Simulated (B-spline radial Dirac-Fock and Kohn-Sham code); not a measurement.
**The M5 (3d5/2) hole of actinium ions: width and yield against charge**

The computed values come from a radial finite-basis atomic code: a relativistic independent-particle model: LDA orbitals of the hole state, radiative multipoles to third order, Auger rates from the Coulomb interaction with a continuum orbital, Dirac-Fock energies. Tabulated ground configurations, configuration averages; single configurations, so decays that open only by mixing (as 1s 2s² with 1s 2p² in Be-like ions) are missing and such tiny yields are far too low.

```csv
ion,configuration,radiative (eV),non-radiative (eV),yield
Ac,[Rn] 6d1 7s2,0.133,3.24,0.0394
Ac⁺,[Rn] 7s2,0.133,3.24,0.0394
Ac²⁺,[Rn] 7s1,0.133,3.24,0.0394
Ac³⁺,[Xe] 4f14 5d10 6s2 6p6,0.133,3.24,0.0394
Ac⁴⁺,[Xe] 4f14 5d10 6s2 6p5,0.133,3.24,0.0394
Ac⁵⁺,[Xe] 4f14 5d10 6s2 6p4,0.133,3.24,0.0393
Ac⁶⁺,[Xe] 4f14 5d10 6s2 6p3,0.133,3.25,0.0393
Ac⁷⁺,[Xe] 4f14 5d10 6s2 6p2,0.133,3.25,0.0393
```
